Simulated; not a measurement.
The numbers below are computed, except where a source is named.
Problem. All-electron atom: Ra in [Rn] 7s2. Code: a radial shooting solver on a logarithmic mesh with Libxc functionals. Model: scalar-relativistic Kohn-Sham, exchange-only LDA, spin-unpolarised, spherical densities, finite nucleus; Fermi nuclear charge, rms radius 5.7211 fm. Some entries of the table are withheld. Estimate them.

| orbital | occ. | eigenvalue (hartree) | <1/r> (bohr^-1) | <r> (bohr) |
|---|---|---|---|---|
| 1s | 2 | -3823.348 | 113.4 | 0.01458 |
| 2s | 2 | (1) | 26.70 | 0.06125 |
| 2p | 6 | -592.6807 | 22.82 | 0.05641 |
| 3s | 2 | -174.2550 | 9.873 | 0.1580 |
| 3p | 6 | -143.3276 | 8.769 | 0.1612 |
| 3d | 10 | -114.5085 | 8.179 | 0.1463 |
| 4s | 2 | -42.66622 | 4.292 | 0.3442 |
| 4p | 6 | -32.53969 | (2) | 0.3690 |
| 4d | 10 | -21.69278 | 3.442 | 0.3845 |
| 4f | 14 | -9.96046 | (3) | 0.3878 |
| 5s | 2 | -8.84527 | 1.895 | (4) |
| 5p | 6 | (5) | 1.636 | (6) |
| 5d | 10 | -2.49185 | 1.321 | 0.9971 |
| 6s | 2 | -1.24532 | 0.7796 | 1.675 |
| 6p | 6 | -0.57145 | 0.6104 | 2.106 |
| 7s | 2 | -0.09701 | 0.2585 | 4.837 |

Solution. 
(1) 2s eigenvalue (hartree): -702.7171
(2) 4p <1/r> (bohr^-1): 3.814
(3) 4f <1/r> (bohr^-1): 3.086
(4) 5s <r> (bohr): 0.7315
(5) 5p eigenvalue (hartree): -5.80984
(6) 5p <r> (bohr): 0.8257

Time and hardware: the calculation behind this took 0.16 s (wall time) on one thread (processor not recorded).
